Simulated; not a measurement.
Reactions of BBr$_{2}$H (`BrBBr`).

Gas-phase electronic energies from the program, PBE0-D4/def2-TZVP geometries. CBS: MP2 limit from def2 TZ/QZ plus the TZ coupled-cluster correction, frozen cores. This one scheme is used for every species. DFT in def2-TZVPP. def2 core potentials past Kr. For Br, Ge, In outer-core shells are correlated without core-valence functions, which leaves a few kJ/mol of doubt a bond. Scalar relativity is left out up to krypton. One conformer a species, not always the lowest.

```json
{"reaction": "`BrBBr` + H–F → `FBBr` + HBr", "CCSD(T)/CBS(def2) (kJ/mol)": "-56"}
{"reaction": "`BrBBr` + NH₃ → `NBBr` + HBr", "CCSD(T)/CBS(def2) (kJ/mol)": "?"}
{"reaction": "`BrBBr` + CH₃OH → `COBBr` + HBr", "CCSD(T)/CBS(def2) (kJ/mol)": "-66"}
{"reaction": "`BrBBr` + `[OH][Ge][F]` → `FB(Br)Br` + `[OH][GeH]`", "CCSD(T)/CBS(def2) (kJ/mol)": "22"}
{"reaction": "`BrBBr` + HCl → `ClBBr` + HBr", "CCSD(T)/CBS(def2) (kJ/mol)": "-7"}
{"reaction": "`BrBBr` + `[NH2][InH][Br]` → `NB(Br)Br` + `[Br][InH2]`", "CCSD(T)/CBS(def2) (kJ/mol)": "?"}
```

**Question.** Fill in the missing values. (Estimate.)

**Answer.** The program gave: `BrBBr` + NH₃ → `NBBr` + HBr: -56.5 kJ/mol; `BrBBr` + `[NH2][InH][Br]` → `NB(Br)Br` + `[Br][InH2]`: -103.6 kJ/mol.

Largest T1 diagnostic: 0.016, for `[OH][GeH]`.

Wall times of runs on species here (2 to 8 atoms): PBE0-D4/def2-TZVPP single point (16 runs), 0.15 to 3.4 s each; PBE0-D4/def2-TZVP vibrational analysis (16 runs), 1.2 s to 1.9 min each. They ran on 2 to 4 threads of various AMD EPYC, Arm Neoverse and Intel Xeon processors (where recorded). Some hosts were shared with other jobs. The program was a development build.
